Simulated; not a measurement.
Ra XXVI, configuration [Kr] 4d10 4f14 5s2 5p1.

Method: Dirac Kohn-Sham, LB94 model potential, spin-unpolarised, spherical densities, finite nucleus; open shells fill j = l - 1/2 first; Fermi nuclear charge, rms radius 5.7211 fm; computed with a radial shooting solver on a logarithmic mesh with Libxc functionals.

Energy parts (eV):
kinetic: 809913.17
electron-nucleus: -1685675.92
Hartree: 212732.71
(The LB94 potential has no energy functional, so no total or exchange-correlation energy is given.)

Orbitals (lengths in bohr, moments of r in powers of bohr):
orbital  occ.  eigenvalue (eV)       <r^4>
1s1/2       2        -104895.2   2.464e-07
2s1/2       2        -19819.17  0.00003408
2p1/2       2        -19138.83  0.00001966
2p3/2       4        -16038.99  0.00003475
3s1/2       2        -5403.793    0.001212
3p1/2       2        -5088.496    0.001032
3p3/2       4        -4381.845    0.001562
3d3/2       4        -3865.450   0.0009987
3d5/2       6        -3718.332    0.001127
4s1/2       2        -1793.795     0.02496
4p1/2       2        -1652.690     0.02551
4p3/2       4        -1471.191     0.03703
4d3/2       4        -1240.877     0.03903
4d5/2       6        -1206.630     0.04323
4f5/2       6        -904.9983     0.04504
4f7/2       8        -896.1312     0.04717
5s1/2       2        -822.6394      0.3445
5p1/2       1        -764.4614      0.3864
5p3/2       0        -710.2453      0.5134

The highest occupied level is 5p1/2 at -764.46 eV. The electron density at the nucleus is 4.439e+06 e/bohr^3. The density falls to 0.001 e/bohr^3 at r = 1.47 bohr.

The calculation behind this took 0.25 s (wall time) on one thread (processor not recorded).
